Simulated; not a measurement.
Values are calculated unless marked as measured or tabulated.
Effect of the nuclear size on neutral livermorium, [Rn] 5f14 6d10 7s2 7p4. Level of theory: Dirac Kohn-Sham, BLYP, spin-unpolarised, spherical densities, finite nucleus; open shells are shared between the two j in proportion to 2j + 1; Fermi nuclear charge, rms radius 6.12 fm (a radial shooting solver on a logarithmic mesh with Libxc functionals). The rms radius is varied about that value; shifts are against it.

[
 {"rms radius (fm)": "5.4858", "total energy shift (eV)": "-803", "density at nucleus (e/bohr^3)": "5.654e+07", "1s1/2 shift (meV)": "-279000", "2s1/2 shift (meV)": "-62600", "6s1/2 shift (meV)": "-347", "6p1/2 shift (meV)": "-59.6", "7s1/2 shift (meV)": "-53.5", "7p1/2 shift (meV)": "-5.26", "7p3/2 shift (meV)": "2.28"},
 {"rms radius (fm)": "5.5226", "total energy shift (eV)": "-756", "density at nucleus (e/bohr^3)": "5.616e+07", "1s1/2 shift (meV)": "-263000", "2s1/2 shift (meV)": "-59000", "6s1/2 shift (meV)": "-327", "6p1/2 shift (meV)": "-56.2", "7s1/2 shift (meV)": "-50.4", "7p1/2 shift (meV)": "-4.96", "7p3/2 shift (meV)": "2.15"},
 {"rms radius (fm)": "6.1226", "total energy shift (eV)": "0", "density at nucleus (e/bohr^3)": "5.053e+07", "1s1/2 shift (meV)": "0.000", "2s1/2 shift (meV)": "0.000", "6s1/2 shift (meV)": "0.000", "6p1/2 shift (meV)": "0.000", "7s1/2 shift (meV)": "0.000", "7p1/2 shift (meV)": "0.000", "7p3/2 shift (meV)": "0.000"},
 {"rms radius (fm)": "6.6981", "total energy shift (eV)": "724", "density at nucleus (e/bohr^3)": "4.609e+07", "1s1/2 shift (meV)": "252000", "2s1/2 shift (meV)": "56300", "6s1/2 shift (meV)": "312", "6p1/2 shift (meV)": "54.1", "7s1/2 shift (meV)": "48.1", "7p1/2 shift (meV)": "4.78", "7p3/2 shift (meV)": "-2.07"},
 {"rms radius (fm)": "7.3594", "total energy shift (eV)": "1560", "density at nucleus (e/bohr^3)": "4.184e+07", "1s1/2 shift (meV)": "541000", "2s1/2 shift (meV)": "121000", "6s1/2 shift (meV)": "669", "6p1/2 shift (meV)": "116", "7s1/2 shift (meV)": "103", "7p1/2 shift (meV)": "10.3", "7p3/2 shift (meV)": "-4.45"}
]

Slopes of the eigenvalues against <r^2> in GHz/fm^2, as finite differences over the two radii next to the reference (eigenvalue slopes, not the field-shift constants of lines): 1s1/2 8660000, 2s1/2 1940000, 6s1/2 10800, 6p1/2 1860, 7s1/2 1660, 7p1/2 164, 7p3/2 -71.0.

Time and hardware: 5 timed runs behind this took 0.3 to 0.31 s of wall time each (median 0.31 s), on one thread (processor not recorded).
